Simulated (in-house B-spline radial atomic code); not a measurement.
Ionising Cf⁵³⁺ with different functionals

Computed with a B-spline radial code for spherical atoms: scalar-relativistic (spin-free X2C) Hamiltonian, Fermi nucleus of rms radius 5.84348 fm, spin-polarised at highest spin, spherical fractional occupations for the functionals. The ionisation energy is the difference of two self-consistent energies, [Kr] 4d9 → [Kr] 4d8, without Breit or QED terms; ε is the level of the shell that loses the electron (its least bound occupied spin orbital). There is no spin-orbit coupling in this Hamiltonian.

Hybrids are left out here: with spherical fractional occupations of an open shell their exact exchange keeps a self-interaction that integer-occupation calculations don't have.

```csv
method,rung,ΔSCF (eV),-ε(4d) (eV)
BP86,GGA,3296.3,3257.4
BLYP,GGA,3295.4,3256.6
TPSS,meta-GGA,3295.8,3257.1
r2SCAN,meta-GGA,3297.6,3259.4
```

(1) How do they compare with the NIST value?

## Answers

(1) NIST lists 3261 eV ± 5 (tabulated theory, ground level to ground level). Errors run from +34.4 to +36.6 eV. The correlated functionals all miss on the same side by more than they spread, so the cause is common to them (spin-orbit coupling, Breit-QED terms, multiplet and fine-structure energies, or a listed next ion that isn't the cheapest removal here) and closeness doesn't rank the functionals.

Cost: 4 timed runs behind this needed 0.18 to 0.42 s of wall time each, on one thread (processor not recorded).
